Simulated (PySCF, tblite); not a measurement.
C4H8F3NSi2.
SMILES with atom numbers: `[CH:1]#[C:2][CH2:3][NH:4][SiH2:5][SiH2:6][C:7]([F:8])([F:9])[F:10]` (hydrogens: H11 on C1; H12, H13 on C3; H14 on N4; H15, H16 on Si5; H17, H18 on Si6)

Cartesian coordinates in Å at the GFN2-xTB level; atoms count from 1:
```
atom  x, y, z in Å
C1     4.455    0.067   -0.851
C2     3.496   -0.343   -0.264
C3     2.294   -0.764    0.432
N4     1.141   -0.008   -0.017
Si5   -0.461   -0.620    0.049
Si6   -1.701    0.945   -1.108
C7    -3.545    0.442   -0.761
F8    -3.857    0.492    0.554
F9    -4.450    1.217   -1.387
F10   -3.808   -0.828   -1.150
H11    5.311    0.396   -1.359
H12    2.105   -1.821    0.227
H13    2.455   -0.653    1.516
H14    1.313    0.985    0.031
H15   -0.397   -1.935   -0.606
H16   -0.970   -0.868    1.416
H17   -1.709    2.353   -0.690
H18   -1.679    0.951   -2.574
```

Computed with PBE0/pcSseg-1 in PySCF (dipole) on a GFN2-xTB geometry, gas phase.

Masses are those of the commonest isotopes; rigid-rotor values at the optimised geometry. The values belong to one conformer with, in the numbering `[CH:1]#[C:2][CH2:3][NH:4][SiH2:5][SiH2:6][C:7]([F:8])([F:9])[F:10]`, C2–C3–N4–Si5 153°, C3–N4–Si5–Si6 -171°, N4–Si5–Si6–C7 -170°.

(1) Give the principal moments of inertia and the rotational constants in cm⁻¹.

(2) Classify the top.

(3) What does the inertial defect say?

(4) Give the other two planar moments, Paa and Pbb, and the rms extents of the mass along the axes.

(5) Which lines would a microwave search look for?

(6) Estimate the classical rotational partition function at 50 K, 298.15 K and 500 K.

## Answers

(1) Ia = 173.25, Ib = 1574.45, Ic = 1637.80 u·Å²; 505379 MHz·u·Å²/I gives 2917, 321.0 and 308.6 MHz, that is A = 0.09730, B = 0.01071, C = 0.01029 cm⁻¹.

(2) A near-prolate asymmetric top. Ray's parameter κ = (2B − A − C)/(A − C) = -0.990; −1 is the prolate and +1 the oblate limit.

(3) Not planar: Δ = Ic − Ia − Ib = -109.90 u·Å². For a rigid frame Δ = −2 Σ m c², so Σ m c² = 54.95 u·Å² lies off the ab plane: 8.25 from hydrogen and 46.70 from heavier atoms. The atom farthest from that plane is 1.46 Å away.

(4) Paa = Σ m a² = (Ib + Ic − Ia)/2 = 1519.50 and Pbb = Σ m b² = (Ia + Ic − Ib)/2 = 118.30 u·Å². With the mass M = 183.01 u, the rms extents √(P/M) along a, b and c are 2.88, 0.80, 0.55 Å.

(5) The dipole components are |μa| = 3.23 D, |μb| = 0.65 D, |μc| = 0.80 D. The squared components, which scale the intensities, stand as 1.00 : 0.04 : 0.06 (a : b : c). Some lines, for components of 0.1 D or more:

```
type  branch         J(Ka,Kc)    MHz  lower level (cm⁻¹)
   a       R  1(0,1) ← 0(0,0)    630               0.000
   a       R  3(1,2) ← 2(1,1)   1907               0.150
   a       R  4(1,4) ← 3(1,3)   2493               0.212
   c       Q  3(1,3) ← 3(0,3)   2565               0.126
   b       Q  1(1,0) ← 1(0,1)   2608               0.021
   a       R  5(1,5) ← 4(1,4)   3117               0.295
   a       R  5(3,2) ← 4(3,1)   3148               0.991
   b       R  1(1,1) ← 0(0,0)   3226               0.000
   c       R  5(1,4) ← 4(0,4)   5844               0.210
   c       Q  3(2,2) ← 3(1,2)   7770               0.214
   b       Q  3(2,1) ← 3(1,2)   7770               0.214
   b       Q  2(2,1) ← 2(1,2)   7825               0.149
   c       R  3(2,2) ← 2(1,2)   9714               0.149
   c       R  5(2,4) ← 4(1,4)  11017               0.295
   b       R  5(2,3) ← 4(1,4)  11018               0.295
   c       Q  5(3,3) ← 5(2,3)  13010               0.662
   c       Q  4(3,2) ← 4(2,2)  13011               0.557
   c       Q  3(3,1) ← 3(2,1)  13011               0.473
   b       Q  5(3,3) ← 5(2,4)  13012               0.662
   c       R  3(3,0) ← 2(2,0)  14900               0.410
```

(6) Point group C1, symmetry number σ = 1; q = (√π/σ)·√((kT/h)³/(ABC)), k/h = 20836.6 MHz/K: 111000 at 50 K, 1610000 at 298.15 K, 3510000 at 500 K.

Its GFN2-xTB frequencies are all real (lowest 15 cm⁻¹). Constants of a rigid frame at the computed geometry: no zero-point averaging, no centrifugal distortion. A rigid rotor knows nothing of inversion at nitrogen, which can split or shift real lines. Quadrupole hyperfine structure (14N) is left out.

On an Arm Neoverse N1 with one thread, no GPU (shared host), this took 84 s of wall time and 1.0 GiB of memory at its peak. This is the PBE0/pcSseg-1 job that gave the dipole, with the shieldings it also computed.
